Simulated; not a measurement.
Values are calculated unless marked as measured or tabulated.
Coulomb parameter of the 5f shell of the neptunium ion Np3+ in the model configuration [Rn] 5f3 6d1, as a second difference U = [E(n + 0.5) + E(n - 0.5) - 2 E(n)] / (0.5)^2 with all orbitals relaxed. "Bare": the charge of the atom changes with n. "Screened": the 6d shell takes up the change at fixed total charge, which measures U(5f,5f) + U(6d,6d) - 2 U(5f,6d). Code: a radial shooting solver on a logarithmic mesh with Libxc functionals. Model: Dirac Kohn-Sham, PBEsol, spin-unpolarised, spherical densities, finite nucleus; open shells are shared between the two j in proportion to 2j + 1; Fermi nuclear charge, rms radius 5.7436 fm.

| case | configuration | E - E(n) (eV) |
|---|---|---|
| start | [Rn] 5f3 6d1 | 0.000 |
| bare +0.5 | [Rn] 5f3.5 6d1 | -13.566 |
| bare -0.5 | [Rn] 5f2.5 6d1 | 17.074 |
| screened +0.5 | [Rn] 5f3.5 6d0.5 | -3.042 |
| screened -0.5 | [Rn] 5f2.5 6d1.5 | 3.625 |

U(bare) = 14.034 eV, U(screened by 6d) = 2.330 eV.

Cost: 5 timed runs behind this took 0.2 s of wall time each, on one thread (processor not recorded).
